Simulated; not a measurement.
`B[SiH2][SiH](N)F` + `CB(F)I` → `BB(C)I` + `N[SiH](F)[SiH2]F`  (redistribution)

Computed with an electronic-structure code on PBE0-D4/def2-TZVP structures; ΔE is electronic, products minus reactants. CBS: MP2 limit from def2 TZ/QZ plus the TZ coupled-cluster correction, frozen cores. DFT in def2-TZVPP. B3LYP here is the variant with VWN-RPA as its local correlation; programs differ in this. Elements past krypton have def2 core potentials. For I outer-core shells are correlated without core-valence functions, which leaves a few kJ/mol of doubt a bond. One conformer a species, not always the lowest. Close contacts that the SMILES don't draw, and that count in the energies: I···B 2.66 Å in `BB(C)I`.

Q: Is it downhill or uphill in electronic energy at CCSD(T)/CBS, and by how much? (Estimate.)

A: the program gave: Nearly level: ΔE = +0.02 eV.

Q: What do these levels give: PBE-D4, r2SCAN-D4, B3LYP-D4, ωB97X-V, B2PLYP, r2SCAN, PBE0, MP2/def2-TZVPP, CCSD(T)/def2-TZVPP, HF/def2-QZVPP, SCS-MP2/def2-QZVPP, HF/CBS(def2)? (Estimate.)

A: the program gave: PBE-D4 0.08, r2SCAN-D4 0.07, B3LYP-D4 0.07, ωB97X-V 0.11, B2PLYP 0.05, r2SCAN 0.06, PBE0 0.09, MP2/def2-TZVPP 0.03, CCSD(T)/def2-TZVPP 0.10, HF/def2-QZVPP 0.12, SCS-MP2/def2-QZVPP -0.01, HF/CBS(def2) 0.12 eV.

Largest T1 diagnostic among the species: 0.014.

In def2-TZVPP, CCSD(T) changes the Hartree–Fock value by −0.05 eV (the triples alone add −0.01 eV) and MP2 changes it by −0.12 eV.

Wall-clock times of runs on species here (7 to 12 atoms): PBE-D4/def2-TZVPP single point (4 runs), 2 to 3.7 s each; B3LYP-D4/def2-TZVPP single point (4 runs), 3.6 to 7.5 s each; MP2/def2-QZVPP single point (3 runs), 16 to 38 s each; PBE0-D4/def2-TZVP vibrational analysis (3 runs), 1.8 to 4.3 min each. They ran on 2 to 4 threads of various Arm Neoverse and Intel Xeon processors (where recorded). Some hosts were shared, and the program was a development build.
